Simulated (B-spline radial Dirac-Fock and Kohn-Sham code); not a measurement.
The computed values come from a radial finite-basis atomic code: Dirac-Fock ΔSCF + Breit + QED. Free neutral atoms.

Question: Order these X-ray lines by photon energy, lowest first.
A. Pu Lβ1
B. Bk Lα1
C. Md Lβ1
D. Ac Lγ1
E. U Lγ6
F. Bk Lη

Answer: B (15305.0 eV), F (17816.7 eV), A (18292.6 eV), D (18401.2 eV), E (20842.3 eV), C (22546.5 eV).
